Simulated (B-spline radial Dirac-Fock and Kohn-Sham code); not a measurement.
# Ionisation of each subshell: At²⁷⁺

System: the At²⁷⁺ ion, [Kr] 4d10 4f12; nuclear rms radius 5.5391 fm (A = 210).

Calculated with a radial atomic solver, using ΔSCF Dirac-Fock with Breit, self-energy and vacuum polarisation, finite nucleus, configuration average. Electron correlation is not included. Energies are counted from the vacuum level.

All terms are in eV, carry their sign (relaxation lowers the binding energy) and add up to the binding energy; ⟨r⟩ is the mean radius of the orbital in the initial state.

```csv
subshell,−ε (Koopmans),relaxation,Breit,QED,binding energy,⟨r⟩ (bohr)
K (1s),97183.5,-81.76,-364.77,-193.73,96543.3,0.015
L1 (2s),18416.0,-43.46,-43.71,-30.55,18298.3,0.064
L2 (2p1/2),17712.2,-48.55,-72.19,-1.38,17590.0,0.052
L3 (2p3/2),15106.7,-43.99,-40.92,-3.67,15018.1,0.061
M1 (3s),5146.4,-19.31,-8.66,-7.23,5111.2,0.165
M2 (3p1/2),4829.9,-20.57,-14.51,-0.56,4794.2,0.156
M3 (3p3/2),4233.6,-18.25,-7.75,-0.99,4206.6,0.172
M4 (3d3/2),3725.3,-21.30,-6.59,0.48,3697.9,0.149
M5 (3d5/2),3600.8,-20.49,-4.41,0.16,3576.1,0.155
N1 (4s),1806.9,-4.28,-2.21,-1.94,1798.5,0.359
N2 (4p1/2),1666.6,-4.38,-3.61,-0.14,1658.4,0.358
N3 (4p3/2),1510.3,-3.50,-1.82,-0.26,1504.7,0.389
N4 (4d3/2),1282.1,-3.70,-1.35,0.11,1277.2,0.386
N5 (4d5/2),1252.0,-3.42,-0.82,0.03,1247.8,0.396
"N6,7 (4f)",954.7,-3.85,-0.14,0.07,950.7,0.388
```

For the deepest level, K (1s), the Breit terms make up -0.378 % of the binding energy, QED -0.201 % and orbital relaxation -0.085 %.

Spin-orbit splittings: 2p 2571.9 eV, 3p 587.7 eV, 3d 121.8 eV, 4p 153.8 eV, 4d 29.37 eV.

Going to the tabulated ground configuration of the next ion removes an electron from N6,7 (4f), computed at 950.7 eV. NIST lists 920 ± 50 eV as the ionisation energy of this species (theoretical), -30.74 eV from the computed value, within the stated uncertainty.
